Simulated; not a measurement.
Two isomers of C8H10O: A = `CCOc1ccccc1`, B = `Cc1cccc(O)c1C`.

Isolated molecules relaxed with PBE0-D4/def2-TZVP; ΔE leaves out vibrations. CCSD(T)/CBS adds triple-zeta CCSD(T) − MP2 to the extrapolated MP2 energy (def2 sets, frozen cores). Functionals use def2-TZVPP. B3LYP here is the variant with VWN-RPA as its local correlation; programs differ in this. One conformer a species, not always the lowest.

A:

```xyz
19

C     1.087    3.103   -0.540
C     0.504    1.921    0.189
O     0.484    0.828   -0.707
C    -0.010   -0.351   -0.267
C    -0.012   -1.395   -1.192
C    -0.499   -2.636   -0.834
C    -0.991   -2.861    0.447
C    -0.987   -1.823    1.361
C    -0.501   -0.567    1.017
H     0.481    3.355   -1.412
H     2.102    2.886   -0.876
H     1.120    3.971    0.122
H    -0.516    2.138    0.532
H     1.107    1.669    1.070
H     0.374   -1.204   -2.186
H    -0.495   -3.439   -1.563
H    -1.372   -3.836    0.725
H    -1.367   -1.982    2.364
H    -0.509    0.227    1.751
```

B:

```xyz
19

C     2.2295   -0.1198    0.3220
C     0.8356   -0.3202   -0.1956
C     0.6199   -1.1999   -1.2509
C    -0.6545   -1.4087   -1.7535
C    -1.7350   -0.7417   -1.2097
C    -1.5262    0.1372   -0.1569
O    -2.6190    0.7697    0.3445
C    -0.2499    0.3622    0.3647
C    -0.0974    1.3261    1.5035
H     2.9355   -0.7340   -0.2373
H     2.3153   -0.3942    1.3774
H     2.5517    0.9216    0.2311
H     1.4643   -1.7263   -1.6817
H    -0.8068   -2.0975   -2.5766
H    -2.7421   -0.8847   -1.5816
H    -2.3509    1.3479    1.0639
H     0.9383    1.4183    1.8227
H    -0.6726    1.0106    2.3827
H    -0.4355    2.3335    1.2312
```

(1) Which isomer does CCSD(T)/CBS put lower? Give the gap. (Estimate.)

(2) Give E(B) − E(A) in kJ/mol with CCSD(T)/def2-SVP, PBE-D4, BLYP-D4, LDA (SPW92), B3LYP-D4, r2SCAN-D4, CCSD/def2-TZVPP. (Best estimate.)

Largest T1 diagnostic: 0.011.

## Answers

(1) The calculation gave: B, by 48.0 kJ/mol.

(2) The program gave: CCSD(T)/def2-SVP -43.9, PBE-D4 -49.7, BLYP-D4 -41.5, LDA (SPW92) -56.2, B3LYP-D4 -42.1, r2SCAN-D4 -47.5, CCSD/def2-TZVPP -43.5. None reverses the order clearly.

At CCSD(T), def2-SVP lies +4.1 kJ/mol from the extrapolated value and def2-TZVPP +1.7 kJ/mol. Leaving LDA and LC-ωPBE aside and taking each functional with its dispersion term where it has one, the values, not all of them listed here, spread over 11.2 kJ/mol, from revPBE-D4 to BHLYP-D4. LDA lies −10.9 kJ/mol from PBE without D4.

Wall times of runs on species here (19 atoms): BHLYP-D4/def2-TZVPP single point (2 runs), 2.2 to 4 s each; BLYP-D4/def2-TZVPP single point (2 runs), 2.3 to 4.8 s each; CCSD(T)/def2-SVP single point (2 runs), 3.8 to 3.9 s each; PBE-D4/def2-TZVPP single point (2 runs), 2.9 to 6.5 s each; r2SCAN-D4/def2-TZVPP single point (2 runs), 3.3 to 7 s each; CCSD(T)/def2-TZVPP single point (2 runs), 24 to 32 s each. They ran on one NVIDIA H100 GPU, with 2 threads of AMD EPYC 7R13. The hosts and some GPUs were shared, so the times are rough. The program was a development build.
